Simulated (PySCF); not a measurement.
Run record: excited-state job, Ti(SMe)2Cl2 (`C[S][Ti]([Cl])([Cl])[S]C`).

Method: TDDFT wB97X-D/def2-SVPD, vertical, gas phase, core orbitals frozen in the response (PySCF 2.14.0, density-fitted response routines). Geometry: PBE0-D3(BJ)/def2-SVP. The command runs a driver script over a list of jobs; the input below is this job's line of settings and its coordinates in Å.

Command:
```bash
OMP_NUM_THREADS=1 python probes_run.py task.json out
```

Input:
```
{"job": {"kind": "uv", "xc": "wB97X-D", "basis": "def2-SVPD", "ip": false, "nstates": 15}, "charge": 0, "multiplicity": 1}
Ti     0.070665    -0.160389     0.078427
S      0.124635     0.042601     2.301692
C     -1.677678     0.254110     2.551602
H     -2.001710     1.229997     2.166117
H     -1.856787     0.206919     3.634207
H     -2.238408    -0.553643     2.060824
S      2.184344    -0.219666    -0.638112
C      1.871174    -0.127715    -2.439365
H      1.274670    -0.987360    -2.773414
H      2.851830    -0.152005    -2.933377
H      1.356819     0.810164    -2.689096
Cl    -0.908187     1.580583    -0.811685
Cl    -1.020737    -1.975725    -0.485610
```

**Question.** What does the run print?

**Answer.** 
```
coarse grid: 57912 points
cycle   1  E = -2645.3177335596  dE =  5.030e-01  |g| = 8.235e-01  |ddm| = 4.374e+00
cycle   2  E = -2639.7307808868  dE =  5.587e+00  |g| = 5.902e+00  |ddm| = 5.220e+00
cycle   3  E = -2645.4145617341  dE = -5.684e+00  |g| = 8.157e-01  |ddm| = 3.343e+00
cycle   4  E = -2645.5561090925  dE = -1.415e-01  |g| = 1.597e-01  |ddm| = 7.742e-01
cycle   5  E = -2645.5623405627  dE = -6.231e-03  |g| = 3.248e-02  |ddm| = 2.869e-01
cycle   6  E = -2645.5626643488  dE = -3.238e-04  |g| = 5.755e-03  |ddm| = 7.484e-02
cycle   7  E = -2645.5626846111  dE = -2.026e-05  |g| = 2.914e-03  |ddm| = 1.397e-02
cycle   8  E = -2645.5626898754  dE = -5.264e-06  |g| = 1.124e-03  |ddm| = 6.819e-03
final grid: 114888 points
cycle   9  E = -2645.5622846017  dE = -2.152e-06  |g| = 1.542e-03  |ddm| = 9.604e-03
cycle  10  E = -2645.5622833744  dE =  1.227e-06  |g| = 2.736e-03  |ddm| = 6.819e-03
cycle  11  E = -2645.5622852559  dE = -1.882e-06  |g| = 7.494e-04  |ddm| = 4.824e-03
cycle  12  E = -2645.5622854135  dE = -1.576e-07  |g| = 1.316e-04  |ddm| = 1.085e-03
cycle  13  E = -2645.5622854446  dE = -3.113e-08  |g| = 7.394e-05  |ddm| = 5.187e-04
cycle  14  E = -2645.5622854538  dE = -9.180e-09  |g| = 2.139e-05  |ddm| = 3.480e-04
cycle  15  E = -2645.5622854548  dE = -9.695e-10  |g| = 8.799e-06  |ddm| = 1.253e-04
converged SCF energy = -2645.5622854548

Static polarisability (au): isotropic 136.995, principal 115.389 123.601 171.995

Singlet excitations
state   eV       nm        f      main configurations
  1   2.6169    473.8   0.00020   H->L 0.98
  2   2.8432    436.1   0.00185   H-1->L 0.98
  3   3.4461    359.8   0.00014   H-2->L 0.79, H-1->L+1 0.14
  4   3.5170    352.5   0.00859   H->L+1 0.75, H-3->L 0.18
  5   3.7188    333.4   0.02425   H-1->L+1 0.73, H-2->L 0.10
  6   3.7485    330.8   0.00220   H->L+2 0.88
  7   3.8886    318.8   0.00905   H-3->L 0.70, H->L+1 0.11
  8   3.9460    314.2   0.00942   H->L+4 0.49, H-1->L+2 0.22, H->L+3 0.18
  9   4.0544    305.8   0.00044   H-2->L+1 0.50, H-1->L+2 0.38
 10   4.0823    303.7   0.01903   H->L+3 0.63, H->L+4 0.08, H-2->L+1 0.08
 11   4.1281    300.3   0.00391   H-1->L+2 0.32, H->L+4 0.32, H-2->L+1 0.27
 12   4.1670    297.5   0.00057   H-3->L+1 0.66, H-1->L+4 0.18
 13   4.2070    294.7   0.00019   H-1->L+4 0.47, H-3->L+1 0.24, H-1->L+3 0.22
 14   4.3291    286.4   0.00597   H-1->L+3 0.59, H-1->L+4 0.27
 15   4.6936    264.2   0.01172   H-4->L 0.94

Triplet excitations (Tamm-Dancoff, eV): 2.4913 2.7202 2.8331 3.0703
```

The SCF starts on a coarse grid where the log names one; the energy can jump when the final grid takes over, and dE then counts from the start density on the new grid. H and L stand for HOMO and LUMO; the number after each pair is its weight.

**Question.** Give S1 in cm⁻¹ and kJ/mol.

**Answer.** 2.6169 eV × 8065.54 = 21107 cm⁻¹; × 96.485 = 252.5 kJ/mol.

**Question.** How does the lowest singlet excitation compare with the HOMO–LUMO gap?

**Answer.** HOMO -9.41 eV and LUMO -1.78 eV give a gap of 7.63 eV; S1 at 2.62 eV lies 5.01 eV below it.

Main results: HOMO -9.41 eV, LUMO -1.78 eV; lowest singlet 2.62 eV; lowest triplet 2.49 eV (Tamm–Dancoff); mean polarisability 137.0 au.

The geometry optimisation had not met its thresholds, so the values belong to a structure short of the stationary point.

The run took 3.4 min wall (grids of density and orbitals included) on an Intel Xeon at 2.50 GHz with one thread, shared host with 64 logical CPUs at a one-minute load of 56, and the process peaked at 1.2 GiB of memory.
Labels such as C1 count atoms from 1, the log's own numbers from 0.

Note: wB97X-D ran without an empirical dispersion term, which enters the total energy and its gradient alone.
